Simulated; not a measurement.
The numbers below are computed, except where a source is named.
Bi3+, configuration [Hg]. Code: a radial shooting solver on a logarithmic mesh with Libxc functionals. Model: Dirac Kohn-Sham, OLYP, spin-unpolarised, spherical densities, finite nucleus; Fermi nuclear charge, rms radius 5.5211 fm.

Normalised radial functions P(r) = r R(r) (large component), r in bohr:

```
   r/bohr * 5p3/2, o 6p1/2 (the largest magnitude, 1.15, reaches the edge; | marks zero, & curves that meet)
0.0007037                             &
  0.00111                             &
 0.001738                             &
 0.002742                             &
 0.004326                             |&
  0.00677                             |&
  0.01068                             |o *
  0.01685                             | o  *
  0.02659                             |  o   *
  0.04162                             | o    *
  0.06566                             o *
   0.1036                    *    o   |
   0.1622                     *     o |
   0.2558                             |    o    *
   0.4037                             | o        *
   0.6369           *         o       |
   0.9968  *                        o |
    1.573                  *          |             o
    2.481                            *|               o
    3.884                             *      o
    6.128                             *o
```

5p3/2: eigenvalue -117.66 eV, 3 radial nodes at r = 0.0708, 0.202, 0.488 bohr, <r> = 0.973 bohr, 90 % of the charge inside 1.40 bohr. 6p1/2 (empty): eigenvalue -29.702 eV, 4 radial nodes at r = 0.0619, 0.182, 0.434, 1.06 bohr, <r> = 2.35 bohr, 90 % of the charge inside 3.41 bohr.

Cost: the run behind this took 0.12 s of wall time on one thread (processor not recorded).
